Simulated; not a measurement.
Trial structure: Ge2H10Si2, drawn as [GeH3][SiH2][SiH2][GeH3].

```xyz
14

Si    -0.5106     0.7588     0.6387
Si     0.5105    -0.7588    -0.6387
Ge     2.7569    -0.8174    -0.0945
Ge    -2.7569     0.8174     0.0945
H      0.0891     2.0802     0.4021
H     -0.3550     0.3911     2.0537
H     -0.0891    -2.0802    -0.4021
H      0.3550    -0.3911    -2.0537
H      3.4752    -1.8694    -0.9774
H      3.3785     0.5813    -0.3390
H      2.9108    -1.1974     1.4002
H     -3.3785    -0.5813     0.3390
H     -2.9108     1.1974    -1.4002
H     -3.4752     1.8694     0.9774
```
Charge 0, spin multiplicity 1.

Q: Describe the outcome of relaxing it with PBE0/def2-TZVP, restricted.

A: After 8 energy evaluations the energy has fallen by 4.11 kcal/mol and the intended bonds are there. The end point (C2h): minimum.

Final geometry:
```xyz
14

Si    -0.5709     0.7863     0.6506
Si     0.5709    -0.7863    -0.6506
Ge     2.8902    -0.8677    -0.1102
Ge    -2.8902     0.8677     0.1102
H      0.0309     2.1324     0.4361
H     -0.4142     0.4397     2.0913
H     -0.0309    -2.1324    -0.4361
H      0.4142    -0.4397    -2.0913
H      3.6242    -1.9067    -0.9755
H      3.5404     0.5064    -0.3444
H      3.0798    -1.2456     1.3687
H     -3.5404    -0.5064     0.3444
H     -3.0798     1.2456    -1.3687
H     -3.6242     1.9067     0.9755
```

Another start of this set ends 6.35 kcal/mol lower at this level ([SiH3][GeH]([SiH3])[GeH3]; Cs). Bonds are judged by distance (1.2 times the sum of covalent radii, 1.32 for bridging hydrogen, 1.5 where pieces are held stiffly; atoms across a flat four-ring of two O, N, S or halogen bridges, and doubly bridged s-block atoms, are not joined).
